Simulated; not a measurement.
Gas-phase electronic energies from the program, PBE0-D4/def2-TZVP geometries. CCSD(T)/CBS adds triple-zeta CCSD(T) − MP2 to the extrapolated MP2 energy (def2 sets, frozen cores). Functionals use def2-TZVPP. B3LYP here is the variant with VWN-RPA as its local correlation; programs differ in this. Each species was taken in one conformer, which may not be the lowest.

Reaction (formal exchange of groups at the Si–S bond): `CS[SiH2]BCl` + `CCN` → `C[SiH2]BCl` + `CSCN`

```json
{"level": "PBE-D4", "ΔE (kJ/mol)": "44.9", "difference from CCSD(T)/CBS": "-5.7"}
{"level": "PBE0-D4", "ΔE (kJ/mol)": "48.9", "difference from CCSD(T)/CBS": "-1.7"}
{"level": "ωB97X-V", "ΔE (kJ/mol)": "48.4", "difference from CCSD(T)/CBS": "-2.2"}
{"level": "r2SCAN", "ΔE (kJ/mol)": "45.4", "difference from CCSD(T)/CBS": "-5.2"}
{"level": "PBE0", "ΔE (kJ/mol)": "47.3", "difference from CCSD(T)/CBS": "-3.3"}
{"level": "B3LYP", "ΔE (kJ/mol)": "45.1", "difference from CCSD(T)/CBS": "-5.5"}
{"level": "HF/def2-TZVPP", "ΔE (kJ/mol)": "54.2", "difference from CCSD(T)/CBS": "3.6"}
{"level": "MP2/def2-TZVPP", "ΔE (kJ/mol)": "50.5", "difference from CCSD(T)/CBS": "-0.1"}
{"level": "CCSD/def2-TZVPP", "ΔE (kJ/mol)": "50.5", "difference from CCSD(T)/CBS": "-0.1"}
{"level": "MP2/CBS(def2)", "ΔE (kJ/mol)": "51.5", "difference from CCSD(T)/CBS": "0.9"}
{"level": "CCSD(T)/CBS", "ΔE (kJ/mol)": "50.6", "difference from CCSD(T)/CBS": "0"}
```

Largest T1 diagnostic among the species: 0.012.

In def2-TZVPP, CCSD(T) changes the Hartree–Fock value by −4.7 kJ/mol (the triples alone add −1.0 kJ/mol) and MP2 changes it by −3.7 kJ/mol. From PBE to PBE0 (25 % exact exchange), in def2-TZVPP and without D4, ΔE moves by +4.0 kJ/mol.

CCSD(T)/CBS has its own doubt, a few kJ/mol and more with outer-core shells, so smaller differences from it don't rank the levels.

Wall-clock times of runs on species here (10 to 11 atoms): PBE-D4/def2-TZVPP single point (4 runs), 1.2 to 3.6 s each; wB97X-V/def2-TZVPP single point (4 runs), 3.1 to 11 s each; PBE0-D4/def2-TZVP relaxation (4 runs), 7.5 s to 2.2 min each; CCSD(T)/def2-TZVPP single point (4 runs), 19 s to 7.8 min each. They ran on 2 to 4 threads of Arm Neoverse V1 or Intel Xeon Platinum 8581C (where recorded). Some hosts were shared, and the program was a development build.
